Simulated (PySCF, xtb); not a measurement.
In(F)(vinyl)2 (C₄H₆FIn), SMILES C=[CH][In]([F])[CH]=C. One conformer was computed; it need not be the lowest.

Harmonic wavenumbers (cm⁻¹) from GFN2-xTB (xtb) at its own minimum, in rising order: 36, 44, 71, 82, 96, 200, 245, 328, 382, 384, 411, 445, 895, 898, 932, 943, 993, 996, 1146, 1168, 1372, 1388, 1639, 1645, 2981, 2999, 3004, 3014, 3032, 3051.

**Question.** What does PBE0-D3(BJ)/def2-SVP (PySCF) give at its own minimum? (Estimate from the structure and the level; the computed values follow.)

**Answer.** 51, 57, 86, 111, 161, 246, 292, 435, 477, 497, 549, 584, 985, 993, 993, 1011, 1046, 1048, 1241, 1248, 1406, 1417, 1657, 1668, 3125, 3127, 3175, 3179, 3219, 3228. Paired by order, the mean absolute difference is 83 cm⁻¹ and the zero-point energies are 49.8 and 53.3 kcal/mol.
